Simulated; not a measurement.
All-electron atom: Hg in [Xe] 4f14 5d10 7s2 (not the ground configuration). Method: Dirac Kohn-Sham, Wu-Cohen GGA, spin-unpolarised, spherical densities, finite nucleus; Fermi nuclear charge, rms radius 5.4648 fm; computed with a radial shooting solver on a logarithmic mesh with Libxc functionals.

Unscreened Slater integrals over Kohn-Sham orbitals (eV). Large and small components are both included. Empty in this configuration: 6s1/2.

integral           value
F0(7s1/2,7s1/2)   3.7544
F0(7s1/2,5d5/2)   4.8670
G2(7s1/2,5d5/2)  0.21831
F0(7s1/2,5d3/2)   4.8766
G2(7s1/2,5d3/2)  0.20726
F0(7s1/2,5p3/2)   4.9351
G1(7s1/2,5p3/2)  0.10537
F0(7s1/2,6s1/2)   4.6929
G0(7s1/2,6s1/2)  0.22025
F0(5d5/2,5d5/2)   16.763
F2(5d5/2,5d5/2)   8.6429
F4(5d5/2,5d5/2)   5.7089
F0(5d5/2,5d3/2)   17.073
F2(5d5/2,5d3/2)   8.8015
G2(5d5/2,5d3/2)   8.7883
G4(5d5/2,5d3/2)   5.8101
F0(5d5/2,5p3/2)   19.107
F2(5d5/2,5p3/2)   9.4536
G1(5d5/2,5p3/2)   11.463
G3(5d5/2,5p3/2)   7.0816
F0(5d5/2,6s1/2)   11.979
G2(5d5/2,6s1/2)   2.9619
F0(5d3/2,5d3/2)   17.403
F2(5d3/2,5d3/2)   8.9878
F0(5d3/2,5p3/2)   19.583
F2(5d3/2,5p3/2)   9.8432
G1(5d3/2,5p3/2)   12.141
G3(5d3/2,5p3/2)   7.5039
F0(5d3/2,6s1/2)   12.072
G2(5d3/2,6s1/2)   2.7186
F0(5p3/2,5p3/2)   22.903
F2(5p3/2,5p3/2)   12.319
F0(5p3/2,6s1/2)   12.610
G1(5p3/2,6s1/2)   1.0484
F0(6s1/2,6s1/2)   10.189

Cost: the calculation behind this took 0.26 s (wall time) on one thread (processor not recorded).
